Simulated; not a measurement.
Spin states of [SrCl]+ ([Cl][Sr+]). Each multiplicity (1, 3) was relaxed separately, from its own r2SCANh/def2-TZVP with def2 ECPs geometry; that of the singlet:

```xyz
2

Sr    -0.7194    -0.7110    -0.7077
Cl     0.7194     0.7110     0.7077
```

Charge 1. Energies are electronic, without zero-point terms. Only these multiplicities were tried. The multiplicity alone is fixed; the spatial state is the one that the search reached.

Task: Which multiplicity is lowest with frozen-core CCSD(T)/def2-TZVP with def2 ECPs (restricted for the singlet, unrestricted otherwise), and by how much?

Result: Singlet < triplet. The singlet lies lowest; the triplet follows 85.0 kcal/mol above it.

```tsv
state	ΔE (kcal/mol)	<S²> of the reference	point group	bonding	Hessian
singlet	0.0	0.00	C∞v	same bonds	minimum
triplet	85.0	2.01	C∞v	same bonds	minimum
```

- singlet: Distances (Å): Sr1–Cl2 2.504.
- triplet: Bond lengths (Å): Sr1–Cl2 3.429.

Frozen orbitals beyond the core potentials: 5. Spin–orbit coupling is left out, which matters for heavy atoms.
